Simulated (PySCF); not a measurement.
Molfile (atoms numbered from 1):
```
C9H18Ge
     RDKit          3D

 28 28  0  0  0  0  0  0  0  0999 V2000
   -1.3852    2.3871   -0.2006 C   0  0  0  0  0  0  0  0  0  0  0  0
   -1.8496    0.9698    0.0989 C   0  0  0  0  0  0  0  0  0  0  0  0
   -0.8877   -0.1313   -0.3528 C   0  0  0  0  0  0  0  0  0  0  0  0
   -1.4215   -1.5396   -0.0666 C   0  0  0  0  0  0  0  0  0  0  0  0
   -2.7059   -1.8977   -0.8038 C   0  0  0  0  0  0  0  0  0  0  0  0
    0.9064    0.0846    0.4451 Ge  0  0  0  0  0  4  0  0  0  0  0  0
    2.0796    1.4281   -0.4055 C   0  0  0  0  0  0  0  0  0  0  0  0
    3.2886    0.6212   -0.7881 C   0  0  0  0  0  0  0  0  0  0  0  0
    3.3197   -0.7030   -0.5741 C   0  0  0  0  0  0  0  0  0  0  0  0
    2.1459   -1.4036    0.0511 C   0  0  0  0  0  0  0  0  0  0  0  0
   -1.1618    2.5162   -1.2725 H   0  0  0  0  0  0  0  0  0  0  0  0
   -0.4723    2.6497    0.3581 H   0  0  0  0  0  0  0  0  0  0  0  0
   -2.1551    3.1249    0.0708 H   0  0  0  0  0  0  0  0  0  0  0  0
   -2.8317    0.8126   -0.3798 H   0  0  0  0  0  0  0  0  0  0  0  0
   -2.0287    0.8634    1.1845 H   0  0  0  0  0  0  0  0  0  0  0  0
   -0.7303   -0.0327   -1.4449 H   0  0  0  0  0  0  0  0  0  0  0  0
   -1.5809   -1.6511    1.0217 H   0  0  0  0  0  0  0  0  0  0  0  0
   -0.6489   -2.2826   -0.3298 H   0  0  0  0  0  0  0  0  0  0  0  0
   -2.5784   -1.7928   -1.8938 H   0  0  0  0  0  0  0  0  0  0  0  0
   -3.0007   -2.9391   -0.6021 H   0  0  0  0  0  0  0  0  0  0  0  0
   -3.5498   -1.2574   -0.5059 H   0  0  0  0  0  0  0  0  0  0  0  0
    0.7554    0.3281    1.9667 H   0  0  0  0  0  0  0  0  0  0  0  0
    2.3351    2.2586    0.2734 H   0  0  0  0  0  0  0  0  0  0  0  0
    1.6039    1.8866   -1.2895 H   0  0  0  0  0  0  0  0  0  0  0  0
    4.1459    1.1235   -1.2526 H   0  0  0  0  0  0  0  0  0  0  0  0
    4.2026   -1.2860   -0.8628 H   0  0  0  0  0  0  0  0  0  0  0  0
    2.4343   -1.9685    0.9527 H   0  0  0  0  0  0  0  0  0  0  0  0
    1.7022   -2.1390   -0.6432 H   0  0  0  0  0  0  0  0  0  0  0  0
  1  2  1  0
  2  3  1  0
  3  4  1  0
  4  5  1  0
  3  6  1  0
  6  7  1  0
  7  8  1  0
  8  9  2  0
  9 10  1  0
 10  6  1  0
  1 11  1  0
  1 12  1  0
  1 13  1  0
  2 14  1  0
  2 15  1  0
  3 16  1  0
  4 17  1  0
  4 18  1  0
  5 19  1  0
  5 20  1  0
  5 21  1  0
  6 22  1  0
  7 23  1  0
  7 24  1  0
  8 25  1  0
  9 26  1  0
 10 27  1  0
 10 28  1  0
M  END
```

Geometry: PBE0-D3(BJ)/def2-SVP; GIAO shifts from PySCF, gas phase, non-relativistic, averaged over equivalent atoms.

At B97-2/pcSseg-1 (284 basis functions, 4.8 min wall time (4 min CPU) on 1 thread of an Intel Xeon, shared host):
```
                  atoms  δ (ppm)
                  C8/C9    137.4
                     C3     34.8
                  C2/C4     27.5
                 C7/C10     18.7
                  C1/C5     16.6
                    Ge6    -18.4
                H25/H26     6.04
                    H22     4.18
                H23/H27     1.66
                H14/H17     1.55
                H24/H28     1.50
                H15/H18     1.27
H11/H12/H13/H19/H20/H21     1.03
                    H16     0.61
```

References, each an isolated molecule treated in the same way: TMS for ¹³C (183.69 ppm), ¹H (31.38 ppm); GeMe4 for ⁷³Ge (1321.30 ppm).

What do these become at PBE0/pcSseg-1?

Results:


| atoms | δ at PBE0/pcSseg-1 | change |
| --- | --- | --- |
| C8/C9 | 140.6 | +3.2 |
| C3 | 34.9 | +0.1 |
| C2/C4 | 27.2 | -0.3 |
| C7/C10 | 18.5 | -0.2 |
| C1/C5 | 16.2 | -0.4 |
| Ge6 | -19.3 | -0.9 |
| H25/H26 | 6.08 | +0.04 |
| H22 | 4.23 | +0.05 |
| H23/H27 | 1.67 | +0.01 |
| H14/H17 | 1.54 | -0.01 |
| H24/H28 | 1.50 | +0.00 |
| H15/H18 | 1.25 | -0.02 |
| H11/H12/H13/H19/H20/H21 | 1.02 | -0.01 |
| H16 | 0.60 | -0.01 |

References, each an isolated molecule treated in the same way: ¹³C (σref 184.41) and ¹H (σref 31.27) against TMS; GeMe4 for ⁷³Ge (σref 1330.28).

The largest change is at C8/C9 (alkene CH). Cost: 284 basis functions, 4.5 min wall time on 1 thread of an Intel Xeon, shared host. The order of the carbon signals is the same at both levels.

Relativistic effects, spin–orbit coupling among them, are left out; they matter for Ge and for the light atoms bonded to it.
